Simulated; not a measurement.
An input meant for Ru3H6⁺ (charge 1, doublet; with a point charge).

```yaml
crystal:
  periodic: [false, false, false]
  atoms:
    - {symbol: Ru, position_ang: [-0.343468, 2.552950, 0.214084]}
    - {symbol: Ru, position_ang: [-2.013142, -1.536738, -0.527510]}
    - {symbol: Ru, position_ang: [2.356041, -1.019441, 0.315683]}
    - {symbol: H, position_ang: [3.487709, 0.972829, -1.598128]}
    - {symbol: H, position_ang: [-2.624714, 2.106017, 2.087396]}
    - {symbol: H, position_ang: [-1.258496, -3.320620, 1.744366]}
    - {symbol: H, position_ang: [2.680467, 0.494220, 2.868531]}
    - {symbol: H, position_ang: [-1.819078, 2.587902, -2.380550]}
    - {symbol: H, position_ang: [-0.465320, -2.837138, -2.723871]}
basis:
  gaussian: {orbitals: def2-TZVP, point_charges: [{charge: -1.00, position_ang: [6.714, 0.287, 0.636]}]}
total_charge: 1
magnetization: {spin_polarized: true, initial_magnetization: 1}
hamiltonian: {xc: {name: r2SCANh}, dispersion: d4}
scf: {lower_state_search: off}
output: {forces: true}
```

```sh
$ dft run in.yaml --threads 4 --pin off --events-out ev --progress --plain --max-ram 3916MiB
```

It prints (some lines left out):

```
Functional definition: r2SCANh
1326 factors; their error is unknown
mean field evaluation 1: about -7654.5755 eV, gradient 1.6e2 eV
mean field evaluation 2: about -6834.7824 eV, gradient 2.9e2 eV
mean field evaluation 4: about -7267.5755 eV, gradient 1.8e2 eV
mean field evaluation 8: about -7671.9675 eV, gradient 1.4e2 eV
mean field evaluation 16: about -7818.2190 eV, gradient 1.5e0 eV
mean field evaluation 32: about -7818.4052 eV, gradient 4.3e-2 eV
mean field -7818.40542559 eV, -287.3210998848 hartree, gradient 5.1e-6 eV, S^2 7.709147; 0 other end points of the search recorded, 0 dependent functions left out
reference -7818.40545914 eV, -287.3211011180 hartree; 27, 26 occupied and 129, 130 virtual orbitals, 1326 factors
Total energy: -7818.51334653 eV, -287.3250659065 hartree
Atom 0 at    -0.343468     2.552950     0.214084 Å, force    -0.832745    -0.348028    -0.185382 eV/Å
Atom 1 at    -2.013142    -1.536738    -0.527510 Å, force     0.850928    -0.499039     0.103198 eV/Å
Atom 2 at     2.356041    -1.019441     0.315683 Å, force     0.263731     0.773395     0.056681 eV/Å
Atom 3 at     3.487709     0.972829    -1.598128 Å, force    -0.143888    -0.313473     0.283089 eV/Å
Atom 4 at    -2.624714     2.106017     2.087396 Å, force     0.602328     0.083794    -0.565016 eV/Å
Atom 5 at    -1.258496    -3.320620     1.744366 Å, force    -0.127007     0.429482    -0.554268 eV/Å
Atom 6 at     2.680467     0.494220     2.868531 Å, force    -0.051724    -0.240212    -0.371850 eV/Å
Atom 7 at    -1.819078     2.587902    -2.380550 Å, force     0.362844    -0.056640     0.737193 eV/Å
Atom 8 at    -0.465320    -2.837138    -2.723871 Å, force    -0.322466     0.305685     0.549770 eV/Å
Dipole moment:     1.717484    -0.231556     0.214303 e Å
Checks for a lower state left out: stability, starts, cluster_reference, orbital_swaps, neighbouring_geometries, increment
```

In this input the coordinates are in bohr but typed as ångström. Self-consistency was reached. The result belongs to that input, not to the species as meant.

In the def2 sets Ru takes a core potential; there is no spin–orbit coupling. The charge 1 doublet is spin-contaminated (final ⟨S²⟩ up to 7.71, 0.75 for a pure state).

The run behind this (9 atoms in its input) took 56 s of wall time on 4 threads of Arm Neoverse V2. The host was shared, and the program was a development build.
